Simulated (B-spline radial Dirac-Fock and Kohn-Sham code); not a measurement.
# Widths and yields of inner-shell holes in Lr⁷⁺

System: lawrencium as Lr⁷⁺, configuration 1s2 2s2 2p6 3s2 3p6 3d10 4s2 4p6 4d10 4f14 5s2 5p6 5d10 5f10 6s2 6p6.

The computed values come from a radial atomic solver: a relativistic independent-particle model: LDA orbitals of the hole state, radiative multipoles to third order, Auger rates from the Coulomb interaction with a continuum orbital, Dirac-Fock energies.

Partial widths are in eV. Coster-Kronig decay leaves a hole in the same principal shell; its rates are the weakest part of the model, often 1.5 to 2.5 times too large and more for N holes. Holes without an open Auger channel, or with an unreliable SCF state, are not listed.

```
 hole  radiative  Auger  Coster-Kronig  total  fluorescence yield  lifetime (fs)
   1s        142   2.60              0    145               0.982        0.00455
   2s       4.46   2.42           11.2   18.1               0.247         0.0364
2p1/2       7.45   3.18           2.59   13.2               0.563         0.0498
2p3/2       6.06   5.24              0   11.3               0.536         0.0582
   3s      0.242   1.94           17.8   19.9                   ?              ?
3p1/2      0.245   2.03           13.9   16.2              0.0151         0.0406
3p3/2      0.278   3.14           9.41   12.8              0.0216         0.0513
3d3/2      0.384   4.33          0.249   4.96              0.0775          0.133
3d5/2      0.349   4.69              0   5.04              0.0693          0.131
   4s     0.0180  0.675           11.7   12.4             0.00146         0.0532
4p1/2     0.0206  0.725           9.46   10.2             0.00202         0.0645
4p3/2     0.0136  0.859           7.89   8.77             0.00155         0.0751
4d3/2    0.00950  0.995           4.62   5.63             0.00169          0.117
4d5/2    0.00738   1.13           4.21   5.35             0.00138          0.123
4f5/2   0.000349  0.826              0  0.826            0.000422          0.796
4f7/2   0.000306  0.863              0  0.864            0.000354          0.762
```

Q: What are the fluorescence yield and the lifetime of the 3s hole?

A: The yield is the radiative width over the total, 0.0121, and the lifetime is ħ/Γ = 0.0330 fs.
